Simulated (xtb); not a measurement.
Si(H)(I)(Me)2 (C₂H₇ISi), SMILES C[SiH](I)C. All values are semi-empirical tight-binding results from xtb (GFN2-xTB unless named), good for trends rather than for accurate numbers. The structure is a stationary point at GFN2-xTB.

Problem. Estimate the properties. (The exact figures need the calculation; the answer reports its results.)

Solution. 
```
Item                                             Result
----------------------------------------  -------------
point group as xtb finds it                          Cs
orbital gap                                     5.54 eV
zero-point energy                         52.0 kcal/mol
G − E(el) at 298.15 K (modified RRHO)     31.3 kcal/mol
static polarisability (D4 model)             86.0 bohr³
solvation energy, GFN2-xTB/ALPB(water)    -2.3 kcal/mol
solvation energy, GFN2-xTB/ALPB(octanol)  -5.0 kcal/mol
```
